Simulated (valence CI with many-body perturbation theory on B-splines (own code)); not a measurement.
**Pa LXI: calculated level list**

Method: configuration interaction combined with many-body perturbation theory (CI+MBPT): three valence electrons over a frozen Dirac-Fock core [Ar] 3d10, radial functions for each j: 11 s, 11 p, 10 d, 8 f, 5 g, 2 h, with the one-electron correlation potential Σ1 (screened to all orders), the two-electron term Σ2, the three-electron term Σ3, Breit, model QED; selected single and double excitations, second order for the rest, scaled by the run's own slope (own B-spline code, finite nucleus).

The last digits are not significant, and no measured levels were compared; by estimate large intervals hold to a few tenths of a per cent, small ones and those within an open d or f shell to about a per cent.

Levels 136 to 171 of 171, with energies above the lowest level, (4s^2 4p1/2) J=1/2. "Leading %" is the weight of the configuration and term that name the level; weights of strongly mixed levels are sums over their largest components and can fall short. In the jj column 3d3/2^4 stands for four electrons in 3d with j = 3/2. Lifetimes count E1, E2, E3, M1 and M2 decay at the calculated energies, and are blank where another channel may lead or the interval is too uncertain; long ones can be off by a factor of two.

```tsv
No.	Configuration	Term	J	E (eV)	Leading %	Lifetime	g	Leading jj
136	4p4d²	²D°	3/2	1447.0	28	576 fs	1.265	4p1/2 4d5/2^2 (88 %)
137	4p4d²	²F°	5/2	1447.2	38	628 fs	1.062	4p1/2 4d5/2^2 (88 %)
138	4s4d4f	⁴H°	7/2	1449.3	86	264 fs	0.694	4s 4d3/2 4f5/2 (99 %)
139	4p²4d	²F	7/2	1453.3	51	176 fs	1.236	4p3/2^2 4d5/2 (98 %)
140	4p²4d	⁴F	9/2	1453.7	63	181 fs	1.244	4p3/2^2 4d5/2 (99 %)
141	4s4d4f	⁴F°	3/2	1457.1	65	204 fs	0.566	4s 4d3/2 4f5/2 (95 %)
142	4s4d4f	⁴H°	9/2	1457.1	52	220 fs	0.979	4s 4d3/2 4f5/2 (91 %)
143	4p4d²	²P°	1/2	1457.5	70	659 fs	0.655	4p1/2 4d5/2^2 (96 %)
144	4s4d4f	⁴F°	5/2	1459.0	40	210 fs	1.010	4s 4d3/2 4f5/2 (94 %)
145	4p²4d	²P	1/2	1461.7	57	164 fs	1.208	4p3/2^2 4d5/2 (98 %)
146	4s4d4f	⁴G°	5/2	1467.7	66	180 fs	0.708	4s 4d3/2 4f5/2 (96 %)
147	4s4d4f	⁴G°	7/2	1468.8	48	194 fs	1.017	4s 4d3/2 4f5/2 (81 %)
148	4p²4d	²D	5/2	1471.0	74	186 fs	1.202	4p3/2^2 4d5/2 (99 %)
149	4s4d4f	⁴D°	3/2	1475.8	30	194 fs	1.300	4s 4d3/2 4f5/2 (93 %)
150	4s4d4f	²G°	9/2	1476.0	27	226 fs	1.150	4s 4d3/2 4f7/2 (94 %)
151	4s4d4f	²G°	7/2	1476.5	35	237 fs	1.089	4s 4d3/2 4f7/2 (82 %)
152	4s4d4f	⁴D°	1/2	1477.6	56	179 fs	0.455	4s 4d3/2 4f5/2 (94 %)
153	4s4d4f	⁴P°	5/2	1481.1	32	228 fs	1.295	4s 4d3/2 4f7/2 (95 %)
154	4p²4d	²P	3/2	1481.4	44	146 fs	1.196	4p3/2^2 4d5/2 (96 %)
155	4s4d4f	⁴H°	11/2	1482.0	64	248 fs	1.130	4s 4d3/2 4f7/2 (86 %)
156	4s4d4f	²G°	7/2	1484.3	28	197 fs	1.119	4s 4d3/2 4f7/2 (91 %)
157	4p²4d	²D	5/2	1486.2	51	138 fs	1.171	4p3/2^2 4d5/2 (95 %)
158	4s4d4f	²H°	9/2	1486.5	62	242 fs	0.969	4s 4d3/2 4f7/2 (87 %)
159	4s4d4f	²F°	5/2	1490.1	36	191 fs	1.157	4s 4d3/2 4f7/2 (91 %)
160	4s4d4f	²P°	3/2	1493.7	38	189 fs	1.083	4s 4d3/2 4f7/2 (88 %)
161	4s4d4f	⁴G°	9/2	1519.1	55	693 fs	1.125	4s 4d5/2 4f5/2 (95 %)
162	4s4d4f	⁴G°	7/2	1520.2	31	625 fs	1.150	4s 4d5/2 4f5/2 (96 %)
163	4s4d4f	⁴D°	5/2	1521.7	44	618 fs	1.170	4s 4d5/2 4f5/2 (96 %)
164	4s4d4f	⁴D°	3/2	1525.1	46	593 fs	1.145	4s 4d5/2 4f5/2 (96 %)
165	4s4d4f	⁴G°	11/2	1526.7	45	661 fs	1.174	4s 4d5/2 4f5/2 (74 %)
166	4s4d4f	⁴P°	1/2	1527.8	82	636 fs	2.200	4s 4d5/2 4f5/2 (99 %)
167	4s4d4f	⁴H°	13/2	1527.8	100	1.38 ps	1.223	4s 4d5/2 4f7/2 (100 %)
168	4s4d4f	²G°	7/2	1528.9	65	589 fs	0.957	4s 4d5/2 4f5/2 (82 %)
169	4s4d4f	⁴F°	9/2	1532.2	61	901 fs	1.236	4s 4d5/2 4f7/2 (98 %)
170	4s4d4f	²F°	5/2	1532.7	57	637 fs	0.925	4s 4d5/2 4f5/2 (93 %)
171	4s4d4f	²D°	3/2	1534.3	53	631 fs	1.064	4s 4d5/2 4f5/2 (79 %)
```

Run time: the calculation behind this took 1.7 min (wall time) on one thread of Arm Neoverse V1. The host was shared with other jobs, which can slow a run.
